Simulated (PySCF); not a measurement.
Polarisability and C₆ of Fr⁺ (francium, charge +1)

[Rn], closed-shell 1S. Calculation: PySCF 2.14, in aug-cc-pVTZ-X2C (10s9p7d4f, 100 functions); scalar relativity by spin-free X2C-1e. Coupled (time-dependent) response in atomic units; α is the mean over directions.

```csv
method,mean α (bohr³),C₆ (like pair),S(−4)
revPBE,20.21,202.4,56.01
```

S(−4) is the Cauchy moment in α(ω) = α(0) + S(−4) ω² + …

α(iu) at revPBE:

```
u (hartree)  α(iu) (bohr³)
          0          20.21
     0.0500          20.07
      0.100          19.66
      0.200          18.23
      0.300          16.33
      0.500          12.46
      0.750          8.761
       1.00          6.350
       1.50          3.737
       2.00          2.474
       3.00          1.331
       5.00         0.5661
```

A single London oscillator, α(iu) = α/(1 + u²/ω²), gives C₆ = (3/4) ω α². Matching the computed C₆ needs ω = 4 × 202.4 / (3 × 20.21²) = 0.661 hartree.

For an ion, C₆ is the dispersion term alone; charge-induced terms of lower order in 1/R come first.

Spin-orbit coupling, which splits the p, d and f shells strongly at this Z, is absent.
